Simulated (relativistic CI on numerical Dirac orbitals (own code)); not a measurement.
Method of calculation: Dirac-Coulomb-Breit CI, orbitals from a KLI potential per configuration, model QED (radiative potential, 1s self-energy scaled to tabulated hydrogen-like ionisation energies), unscaled Slater integrals (own radial code, finite nucleus).

Configuration list (outside the closed core [Kr] 4d10 4f14 5s2): 5p6 5d10 6s, 5p6 5d10 6p, 5p6 5d10 5f, 5p6 5d10 6d, 5p6 5d9 6s 5f, 5p6 5d10 6f, 5p6 5d9 6s2, 5p6 5d10 6g, 5p6 5d10 7s, 5p6 5d10 5g, 5p6 5d9 6s 5g, 5p6 5d9 6s 6p, 5p6 5d10 7p, 5p5 5d10 6s 5f, 5p6 5d10 7d, 5p6 5d10 8s, 5p6 5d9 6s 6d, 5p6 5d10 8p. Double excitations out of closed p, d and f shells are left out; levels of such configurations are missing from the list, as are those of other unlisted configurations, and high levels can miss mixing partners.

At this charge transitions that keep the count of f electrons are usually good to a few per cent. Levels that differ in their count of f electrons can be misplaced by several ten thousand cm⁻¹, since the correlation energy of f electrons is missing or only estimated; rates across such gaps can be off by orders of magnitude.

Outline of the computed level scheme of Cm XVIII. Lowest level of each configuration: 5p6 5d10 6s 2S_1/2 at 0.000 eV; 5p6 5d10 5f 2F°_5/2 at 25.755 eV; 5p6 5d10 6p 2P°_1/2 at 27.884 eV; 5p6 5d10 6d 2D_3/2 at 94.836 eV; 5p6 5d9 6s2 2D_5/2 at 103.251 eV; 5p6 5d9 6s 5f 4P°_1/2 at 120.748 eV; 5p6 5d9 6s 6p 4P°_5/2 at 127.158 eV; 5p6 5d10 7s 2S_1/2 at 131.517 eV; 5p6 5d10 5g 2G_9/2 at 138.689 eV.

Some strong electric-dipole decays among the lowest 45 levels: 5p6 5d10 5g 2G_7/2 → 5p6 5d10 5f 2F°_5/2 (5.5e+11 s⁻¹); 5p6 5d10 5g 2G_9/2 → 5p6 5d10 5f 2F°_7/2 (5.5e+11 s⁻¹); 5p6 5d10 7s 2S_1/2 → 5p6 5d10 6p 2P°_3/2 (1.7e+11 s⁻¹); 5p6 5d10 6d 2D_3/2 → 5p6 5d10 6p 2P°_1/2 (1.5e+11 s⁻¹); 5p6 5d9 6s 5f 4D°_1/2 → 5p6 5d10 6s 2S_1/2 (8.1e+10 s⁻¹); 5p6 5d10 6d 2D_5/2 → 5p6 5d10 6p 2P°_3/2 (7.5e+10 s⁻¹); 5p6 5d10 7s 2S_1/2 → 5p6 5d10 6p 2P°_1/2 (7.3e+10 s⁻¹); 5p6 5d9 6s 5f 4D°_3/2 → 5p6 5d10 6s 2S_1/2 (7.1e+10 s⁻¹).

LS names give the leading component of a level, which can be under half, so a name can repeat, a term be missing and a line seem to break the LS rules.

Timing: the calculation behind this needed 2.2 s (wall time) on one thread of Intel Xeon 6975P-C (Granite Rapids). The host was shared, so the time is rough.
